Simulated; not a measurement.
Ar4+, 14 electrons, occupied as [He] 2s2 2p5 3s2 3p3 (not the ground configuration). Calculated with a radial shooting solver on a logarithmic mesh with Libxc functionals: scalar-relativistic Kohn-Sham, PBEsol, spin-polarised, spherical densities, finite nucleus; open shells are filled with parallel spins first; Fermi nuclear charge, rms radius 3.4274 fm.

Normalised radial functions P(r) = r R(r), r in bohr:

r         2p down
0.00561    0.0060
0.007075   0.0094
0.008923   0.0145
0.01125    0.0225
0.01431    0.0352
0.01804    0.0539
0.02275    0.0819
0.02869    0.1232
0.03618    0.1830
0.04563    0.2677
0.05755    0.3837
0.07258    0.5367
0.09153    0.7284
0.1154     0.9525
0.1456     1.1908
0.1836     1.4099
0.2334     1.5661
0.2943     1.5972
0.3712     1.4775
0.4681     1.2145
0.5903     0.8648
0.7444     0.5175
0.9388     0.2508
1.184      0.0938
1.493      0.0254
1.883      0.0046
2.375      0.0005
2.995      0.0000
3.777      0.0000

2p down: eigenvalue -322.98 eV, 0 radial nodes, <r> = 0.366 bohr, 90 % of the charge inside 0.602 bohr.

Run time: the run behind this took 0.1 s of wall time on one thread (processor not recorded).
